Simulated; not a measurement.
The gradient vanishes at this geometry of AlH4.

```xyz
5

Al     0.0000     0.0000     0.0000
H      1.6464     0.0000     0.0000
H      0.0000     1.6464     0.0000
H     -1.6464     0.0000     0.0000
H      0.0000    -1.6464     0.0000
```
Charge 0, spin multiplicity 2.

**Question.** A frequency calculation with frozen-core CCSD(T)/def2-TZVP, unrestricted follows. What does it show?

**Answer.** Saddle of order 3, 646i, 646i, 561i cm⁻¹. Modes (cm⁻¹): 646i, 646i, 561i, 588, 847, 1407, 1620, 1620, 1707. The lowest imaginary mode moves mainly H3, H5. Stepping along it and relaxing lowers the energy by 15.1 kcal/mol: it ends as separated AlH3 + H (closest contact H3···H4 4.2 Å), SMILES [AlH3].[H], and the point group is then C2v (very flat minimum (lowest mode 10i cm⁻¹; its symmetry is not resolved)). Another start of this set ends 1.08 kcal/mol lower than the final point (AlH3 + H, closest contact Al···H 2.25 Å; C3v). At the final point <S²> of the reference = 0.75. At the end point: Which piece holds the spin is not read from the run. At the end point: Distances between the pieces and their soft modes are only loosely converged.
